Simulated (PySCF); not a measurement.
A side-by-side comparison of computed properties.

First species: C7H7BN2O.
SMILES: `N1B(c2c(C=N1)cccc2)O`

Second species: CH9ClGeOSi2.
Numbering: `[OH:1][Si@:2]([SiH3:3])([GeH3:4])[CH2:5][Cl:6]` (hydrogens: H7 on O1; H8, H9, H10 on Si3; H11, H12, H13 on Ge4; H14, H15 on C5)

Levels: wB97X-D/def2-SVPD for dipole moment, HOMO energy, LUMO energy, HOMO–LUMO gap, static isotropic polarisability and electronic spatial extent ⟨r²⟩ about the centre of nuclear charge; TDDFT wB97X-D/def2-SVPD for lowest singlet excitation; TDA wB97X-D/def2-SVPD for lowest triplet excitation (Tamm–Dancoff); PBE0-D3(BJ)/def2-SVP for rotational constant A and rotational constant C. Geometries: PBE0-D3(BJ)/def2-SVP. Each structure is a single optimised conformer of the isolated species, non-relativistic unless stated. Electronic properties by PySCF.

The conformers computed, where there is a choice (atom-mapped SMILES and torsion angles):
- `[OH:1][B:2]1[NH:3][N:4]=[CH:5][c:6]2[cH:7][cH:8][cH:9][cH:10][c:11]21`: H–O1–B2–N3 180°
- `[OH:1][Si@:2]([SiH3:3])([GeH3:4])[CH2:5][Cl:6]`: O1–Si2–C5–Cl6 59°, H–O1–Si2–Si3 -173°

Problem. Which has the higher rotational constant A?

Solution. The first: 1.967 GHz against 1.051 GHz, a difference of 0.916 GHz.

Problem. Which has the higher T1 energy?

Solution. The second: 5.43 eV against 3.35 eV, a difference of 2.08 eV.

Problem. Which of the two has the higher HOMO–LUMO gap, and by how much?

Solution. The second: 10.38 eV against 8.71 eV, a difference of 1.67 eV.

Problem. Which of the two has the higher ⟨r²⟩, and by how much?

Solution. The second: 1910 bohr² against 1580 bohr², a difference of 330 bohr².

Problem. Which of the two has the higher static isotropic polarisability, and by how much?

Solution. The second: 121.5 au against 111.7 au, a difference of 9.8 au.

Problem. Which has the higher dipole moment?

Solution. The first: 2.67 D against 1.09 D, a difference of 1.58 D.

Problem. Which of the two has the higher S1 energy, and by how much?

Solution. The second: 5.98 eV against 4.80 eV, a difference of 1.18 eV.

Problem. Which of the two has the higher HOMO energy, and by how much?

Solution. The first: -8.32 eV against -9.41 eV, a difference of 1.09 eV.

On the first: The polarisability is 16.55 Å³ as a volume (1 au = 0.148185 Å³), or 1.47 au for each of the 76 electrons. The dipole equals about 8.9 × 10⁻³⁰ C·m (1 D = 3.33564 × 10⁻³⁰ C·m).

On the second: A dipole of 1.09 D is allowed in C1, and pure rotational transitions are dipole-allowed. S1 lies 4.40 eV below the HOMO–LUMO gap; its leading configuration is HOMO→LUMO, weight 0.85. Relativistic effects, spin–orbit coupling among them, are left out although an element past zinc is present.

Wall-clock times with 15 to 18 atoms in the input: TDDFT wB97X-D/def2-SVPD (2 runs), 1.8 to 2.8 min each; PBE0-D3(BJ)/def2-SVP geometry optimisation (2 runs), 2.7 to 3.6 min each. They ran on one thread of Arm Neoverse V2 (where recorded). This isn't a like-for-like benchmark. Some hosts were shared, so the times are rough.
